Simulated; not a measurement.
Polarisabilities and homonuclear dispersion coefficients (atomic units). Method: scalar-relativistic Kohn-Sham, LDA (Slater exchange, Perdew-Wang correlation), spin-unpolarised, spherical densities, finite nucleus; Fermi nuclear charge, rms radius of each element as measured or else 0.836 A^(1/3) + 0.57 fm; computed with a radial shooting solver on a logarithmic mesh with Libxc functionals. Response by self-consistent Sternheimer equations with the Hartree and adiabatic LDA kernel, the relativistic mass of each level held fixed and spin-orbit coupling left out. For heavy and open-shell atoms this level of theory can miss by tens of per cent. "Uncoupled" leaves out the induced potential. Quadrupole and octupole values are given only where no p, d or f shell is open.

species  configuration  alpha1 (bohr^3)  alpha1, uncoupled  alpha2 (bohr^5)  alpha3 (bohr^7)     C6     C8  recommended alpha1
Cd+      [Kr] 4d10 5s1            20.57              34.08            105.8             1129  123.1   3504                   -
Eu        [Xe] 4f7 6s2            163.7              329.9                -                -   2529      -          184 +/- 20
U+        [Rn] 5f3 7s2            77.34              155.3                -                -      -      -                   -
Zn       [Ar] 3d10 4s2            36.16              64.09            294.5             4495  257.5  11710       38.67 +/- 0.3
Mn2+          [Ar] 3d5            4.569              5.694                -                -  13.62      -                   -

Recommended values: Schwerdtfeger and Nagle, table of static dipole polarisabilities (2023 update), measured or computed.

Beside tabulated values, note that spin-unpolarised runs miss the spin-polarisation part of the exchange energy of open shells.

Run times: 5 timed runs behind this needed 0.25 to 0.92 s of wall time each (median 0.45 s), on one thread (processor not recorded).
